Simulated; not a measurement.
Yb3+, configuration [Kr] 4d10 4f13 5s2 5p5.75 6s0.25 (fractional occupations, a model configuration).

All-electron calculation, scalar-relativistic Kohn-Sham, LDA (Slater exchange, Perdew-Wang correlation), spin-unpolarised, spherical densities, finite nucleus; Fermi nuclear charge, rms radius 5.3108 fm. Program: a radial shooting solver on a logarithmic mesh with Libxc functionals.

Energy parts (eV):
total: -382252.39
kinetic: 416361.24
electron-nucleus: -938748.82
Hartree: 147834.91
exchange-correlation: -7699.71

Orbitals (lengths in bohr, moments of r in powers of bohr):
orbital  occ.  eigenvalue (eV)      <r^2>
1s          2        -61208.57  0.0005307
2s          2        -10401.62   0.008222
2p          6        -9177.220   0.006718
3s          2        -2372.008    0.05380
3p          6        -2002.771    0.05427
3d         10        -1551.730    0.04514
4s          2        -494.7907     0.2689
4p          6        -373.3859     0.3055
4d         10        -213.3917     0.3628
5s          2         -87.5143      1.573
5p       5.75         -58.7097      2.170
4f         13         -37.9110     0.6940
5d          0         -26.2970      4.704
6s       0.25         -25.0824      9.118
6p          0         -18.7251      13.17
7s          0         -11.5526      34.33
5f          0          -9.5155      24.03

The highest occupied level is 6s at -25.082 eV. The configuration is held as typed, so some empty levels lie below it. The electron density at the nucleus is 1.081e+06 e/bohr^3 (large components only). Summed over all electrons, <r^2> = 33.87 bohr^2, which gives a Langevin (diamagnetic) susceptibility term of -26.8 x 10^-6 cm^3/mol.

The calculation behind this needed 0.15 s of wall time on one thread (processor not recorded).
